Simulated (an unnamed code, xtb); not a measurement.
Species: ZnCl, charge 1, multiplicity 1. SMILES: [Cl][Zn+]

Atoms: Zn1, Cl2. Bonds: Zn1-Cl2.

Optimised bond lengths (Å) and angles (degrees) at several levels: GFN-FF with xtb; GFN2-xTB with xtb; SVWN5/def2-TZVP with the unnamed code; PBE/def2-TZVP with the unnamed code; r2SCAN/def2-TZVP with the unnamed code; B3LYP-D3(BJ)/def2-TZVP with the unnamed code; wB97X-V/def2-TZVP with the unnamed code.

```json
[
 {"coordinate": "Zn1-Cl2", "GFN-FF": "2.371", "GFN2-xTB": "2.026", "SVWN5/def2-TZVP": "2.028", "PBE/def2-TZVP": "2.067", "r2SCAN/def2-TZVP": "2.046", "B3LYP-D3(BJ)/def2-TZVP": "2.073", "wB97X-V/def2-TZVP": "2.047"}
]
```
